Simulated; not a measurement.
Values are calculated unless marked as measured or tabulated.
All-electron atom: Cu3+ in [Ar] 3d7 4d1 (not the ground configuration). Level of theory: scalar-relativistic Kohn-Sham, PBE, spin-polarised, spherical densities, finite nucleus; open shells are filled with parallel spins first; Fermi nuclear charge, rms radius 3.8823 fm (a radial shooting solver on a logarithmic mesh with Libxc functionals).

Normalised radial functions P(r) = r R(r), r in bohr:

```
   r/bohr * 3p down (the largest magnitude, 1.2, reaches the edge; | marks zero)
 0.005179                             *
 0.007851                             *
  0.01181                             |*
   0.0179                             | *
  0.02691                             |  *
   0.0408                             |     *
  0.06185                             |         *
    0.093                             |             *
    0.141                             |              *
    0.212                             |      *
   0.3214                    *        |
   0.4833    *                        |
   0.7326  *                          |
    1.102              *              |
     1.67                         *   |
    2.511                            *|
    3.807                             *
    5.725                             *
    8.679                             *
```

3p down: eigenvalue -128.35 eV, 1 radial node at r = 0.260 bohr, <r> = 0.729 bohr, 90 % of the charge inside 1.12 bohr.

Cost: the calculation behind this took 0.25 s of wall time on one thread (processor not recorded).
